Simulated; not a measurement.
Reactions of CH5FINOZr, SMILES `C[O][Zr]([NH2])([F])[I]`.

Calculated with an electronic-structure code (gas phase, PBE0-D4/def2-TZVP geometries, no zero-point term in ΔE). CCSD(T)/CBS adds triple-zeta CCSD(T) − MP2 to the extrapolated MP2 energy (def2 sets, frozen cores). This one scheme is used for every species. DFT in def2-TZVPP. Elements past krypton have def2 core potentials. For I, Sn, Zr outer-core shells are correlated without core-valence functions, which leaves a few kJ/mol of doubt a bond. One conformer a species, not always the lowest.

| reaction | CCSD(T)/CBS(def2) (kJ/mol) |
| --- | --- |
| `C[O][Zr]([NH2])([F])[I]` + NH₃ → `[NH2][Zr]([NH2])([F])[I]` + CH₃OH | 85 |
| `C[O][Zr]([NH2])([F])[I]` + H₂O → `C[O][Zr]([NH2])([OH])[F]` + HI | 44 |
| `C[O][Zr]([NH2])([F])[I]` + `[OH][SnH3]` → `C[O][Zr]([NH2])([OH])[F]` + `[SnH3][I]` | ? |
| `C[O][Zr]([NH2])([F])[I]` + `CS[SiH](N)F` → `[NH2][Zr]([NH2])([F])[I]` + `CO[SiH](F)SC` | 41 |

**Question.** Fill in the missing values. (Best estimate.)

**Answer.** The program gave: `C[O][Zr]([NH2])([F])[I]` + `[OH][SnH3]` → `C[O][Zr]([NH2])([OH])[F]` + `[SnH3][I]`: -60.6 kJ/mol.

Largest T1 diagnostic: 0.016, for `C[O][Zr]([NH2])([OH])[F]`.

Wall-clock times of runs on species here: PBE0-D4/def2-TZVP vibrational analysis (7 runs), 0.8 s to 2.6 min each. They ran on 2 to 4 threads of AMD EPYC 7R13 or Arm Neoverse V1 (where recorded), plus one NVIDIA H100 GPU for one of the runs. Some shared hosts and GPUs; development build.
